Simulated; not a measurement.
Reactions of C$_{2}$H$_{7}$GaO, SMILES `CC[O][GaH2]`.

Computed with an electronic-structure code on PBE0-D4/def2-TZVP structures; ΔE is electronic, products minus reactants. CBS: MP2 limit from def2 TZ/QZ plus the TZ coupled-cluster correction, frozen cores. This one scheme is used for every species. def2 core potentials past Kr. For Ga, I outer-core shells are correlated without core-valence functions, which leaves a few kJ/mol of doubt a bond. Scalar relativity is left out up to krypton. One conformer a species, not always the lowest. Close contacts that the SMILES don't draw, and that count in the energies: Ga···O 2.21 Å in `OB[NH][GaH2]`.

(1) Order these by ΔE at CCSD(T)/CBS, lowest first. (An estimate is asked.)
A. `CC[O][GaH2]` + HI → `[GaH2][I]` + ethanol
B. `CC[O][GaH2]` + H₂ → `[GaH3]` + ethanol
C. `CC[O][GaH2]` + `OB[NH][AlH2]` → `OB[NH][GaH2]` + `CC[O][AlH2]`
D. `CC[O][GaH2]` + `CCCO` → `O[CH2][GaH2]` + diethyl ether

Largest T1 diagnostic: 0.014, for `CC[O][GaH2]`.

## Answers

(1) A (-79.3 kJ/mol), C (-29.6 kJ/mol), B (+50.3 kJ/mol), D (+138.7 kJ/mol).

Wall-clock times of runs on species here (2 to 15 atoms): PBE0-D4/def2-TZVP relaxation (12 runs), 0.15 to 45 s each; PBE0-D4/def2-TZVP vibrational analysis (12 runs), 0.15 s to 3.3 min each. They ran on 2 to 4 threads of various Arm Neoverse and Intel Xeon processors (where recorded). Some hosts were shared, and the program was a development build.
